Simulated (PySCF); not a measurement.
Numbering as in the mapped SMILES `[CH:1]#[C:2][SiH2:3]/[CH:4]=[CH:5]\[F:6]`. Each H is labelled by its parent atom.

Geometry: PBE0-D3(BJ)/def2-SVP; GIAO shifts from PySCF, gas phase, non-relativistic, averaged over equivalent atoms.

At PBE0/6-31G (68 basis functions, 5.9 s wall time on 1 thread of an Arm Neoverse V1, shared host):
| atoms | δ (ppm) |
| --- | --- |
| C5 | 156.1 |
| C4 | 99.5 |
| C1 | 96.5 |
| C2 | 76.8 |
| Si3 | -52.8 |
| F6 | -89.1 |
| H(C5) | 7.35 |
| H(C4) | 4.93 |
| H(Si3) | 4.74 |
| H(C1) | 2.60 |

Referencing at the same level of theory: $^{13}$C (σ = 199.54 ppm), $^{29}$Si (σ = 444.75 ppm), $^{1}$H (σ = 32.61 ppm) vs TMS; $^{19}$F (σ = 177.36 ppm) vs CFCl3.

**Question.** Estimate the result of repeating the calculation with PBE0/cc-pVTZ.

**Answer.** 
```
 atoms  δ at PBE0/cc-pVTZ  change
    C5              168.5   +12.4
    C4              100.5    +1.0
    C1              102.1    +5.6
    C2               83.4    +6.6
   Si3              -72.5   -19.7
    F6              -79.6    +9.5
 H(C5)               7.11   -0.24
 H(C4)               5.00   +0.07
H(Si3)               4.85   +0.11
 H(C1)               2.09   -0.51
```

References, each an isolated molecule treated in the same way: $^{13}$C (σref 187.29), $^{29}$Si (σref 360.00), $^{1}$H (σref 31.29) vs TMS; $^{19}$F (σref 182.60) vs CFCl3.

The largest change is at Si3 (silicon bonded to 2 C, 2 H). Cost: 254 basis functions, 31 s wall time on 1 thread of an Arm Neoverse V1, shared host. The order of the carbon signals changes between the two levels.

Unscaled 19F shifts against computed CFCl3 carry errors that often reach 10 to 50 ppm.
